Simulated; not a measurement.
Program: an electronic-structure code. Geometries: PBE0-D4/def2-TZVP. ΔE: electronic, gas phase. CBS: MP2 limit from def2 TZ/QZ plus the TZ coupled-cluster correction, frozen cores. Functionals use def2-TZVPP. Each species was taken in one conformer, which may not be the lowest.

Consider the ligand exchange at a P–N bond: `FC[SiH2]NP` + `OCS` → `OCSP` + `N[SiH2]CF`.

`FC[SiH2]NP`:

```xyz
12

F    -1.784   -1.731   -0.131
C    -1.604   -0.639    0.715
Si    0.236   -0.302    0.982
N     1.075    0.089   -0.474
P     0.816    1.552   -1.308
H    -2.105    0.225    0.265
H    -2.107   -0.854    1.665
H     0.313    0.828    1.946
H     0.881   -1.522    1.533
H     1.634   -0.629   -0.908
H     2.147    1.899   -1.671
H     0.499    1.084   -2.615
```

`OCS`:

```xyz
7

O    -1.188   -0.275   -0.241
C     0.208   -0.293   -0.077
S     0.686    0.675    1.354
H    -1.402   -0.770   -1.039
H     0.586   -1.301    0.135
H     0.725    0.091   -0.962
H     0.386    1.874    0.831
```

`OCSP`:

```xyz
9

O    -1.443    0.651   -0.428
C    -0.483    0.854    0.553
S     1.246    0.906   -0.040
P     1.635   -1.065   -0.628
H    -1.340   -0.238   -0.780
H    -0.531    0.104    1.351
H    -0.658    1.843    0.979
H     0.521   -1.302   -1.484
H     1.054   -1.753    0.475
```

`N[SiH2]CF`:

```xyz
10

N     1.122   -1.086    0.417
Si   -0.140   -0.450   -0.557
C    -0.800    1.098    0.303
F     0.244    2.017    0.452
H     1.457   -2.023    0.260
H     1.879   -0.476    0.685
H     0.244   -0.059   -1.946
H    -1.221   -1.469   -0.646
H    -1.598    1.581   -0.270
H    -1.187    0.867    1.301
```

CCSD(T)/CBS gives -36.7 kJ/mol.

Task: Another level gave -47.9 kJ/mol. Which?
A. PBE/def2-TZVPP
B. CCSD/def2-TZVPP
C. PBE0/def2-TZVPP
D. MP2/def2-TZVPP

Result: A. PBE -47.9, PBE0 -42.0, CCSD/def2-TZVPP -28.7, MP2/def2-TZVPP -35.5 kJ/mol.

Largest T1 diagnostic among the species: 0.013.

From BLYP to BHLYP (50 % exact exchange), in def2-TZVPP and without D4, ΔE moves by +10.8 kJ/mol. At CCSD(T), def2-SVP lies +13.1 kJ/mol from the extrapolated value and def2-TZVPP +4.0 kJ/mol.

CCSD(T)/CBS has its own doubt, a few kJ/mol and more with outer-core shells, so smaller differences from it don't rank the levels.

Wall-clock times of runs on species here (7 to 12 atoms): PBE0-D4/def2-TZVPP single point (4 runs), 1.2 to 7 s each; CCSD(T)/def2-SVP single point (4 runs), 0.7 to 5.5 s each; PBE0-D4/def2-TZVP relaxation (4 runs), 11 to 86 s each; CCSD(T)/def2-TZVPP single point (4 runs), 12 s to 3.3 min each; PBE0-D4/def2-TZVP vibrational analysis (4 runs), 35 s to 4.5 min each. They ran on 2 to 4 threads of various Arm Neoverse and Intel Xeon processors. The hosts were shared, so the times are rough. The program was a development build.
